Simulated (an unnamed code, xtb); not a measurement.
Molecule: CI, net charge 0, doublet state. SMILES: [C]I

Atoms: C1, I2. Bonds: C1-I2.

Optimised bond lengths (Å) and angles (degrees) at several levels: GFN1-xTB with xtb; r2SCAN/def2-TZVP with the unnamed code; wB97X-V/def2-TZVP with the unnamed code.

```tsv
coordinate	GFN1-xTB	r2SCAN/def2-TZVP	wB97X-V/def2-TZVP
C1-I2	…	2.032	2.013
```

Q: What belongs in the gaps?

A: 
- C1-I2, GFN1-xTB: 1.961
